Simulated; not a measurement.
Effect of the nuclear size on the protactinium ion Pa3+, [Rn] 5f2. Calculated with a radial shooting solver on a logarithmic mesh with Libxc functionals: Dirac Kohn-Sham, LDA (Slater exchange, Perdew-Wang correlation), spin-unpolarised, spherical densities, finite nucleus; open shells are shared between the two j in proportion to 2j + 1; Fermi nuclear charge, rms radius 5.6995 fm. The rms radius is varied about that value; shifts are against it.

| rms radius (fm) | total energy shift (eV) | density at nucleus (e/bohr^3) | 1s1/2 shift (meV) | 2s1/2 shift (meV) | 5p1/2 shift (meV) | 6s1/2 shift (meV) | 6p1/2 shift (meV) | 5f7/2 shift (meV) | 7s1/2 (empty) shift (meV) |
|---|---|---|---|---|---|---|---|---|---|
| 4.6508 | -110 | 6.374e+06 | -42700 | -7120 | -3.67 | -21.8 | -0.234 | 2.21 | -4.61 |
| 5.158 | -58.0 | 6.02e+06 | -22500 | -3760 | -1.95 | -11.5 | -0.125 | 1.17 | -2.43 |
| 5.6995 | 0 | 5.698e+06 | 0.000 | 0.000 | 0.000 | 0.000 | 0.000 | 0.000 | 0.000 |
| 5.9047 | 22.7 | 5.588e+06 | 8810 | 1470 | 0.765 | 4.50 | 0.050 | -0.457 | 0.951 |
| 6.3492 | 73.0 | 5.368e+06 | 28400 | 4720 | 2.47 | 14.5 | 0.161 | -1.47 | 3.06 |

Slopes of the eigenvalues against <r^2> in GHz/fm^2, as finite differences over the two radii next to the reference (eigenvalue slopes, not the field-shift constants of lines): 1s1/2 918000, 2s1/2 153000, 5p1/2 79.4, 6s1/2 469, 6p1/2 5.11, 5f7/2 -47.6, 7s1/2 (empty) 99.1.

Run times: 5 timed runs behind this needed 0.25 to 0.32 s of wall time each (median 0.31 s), on one thread (processor not recorded).
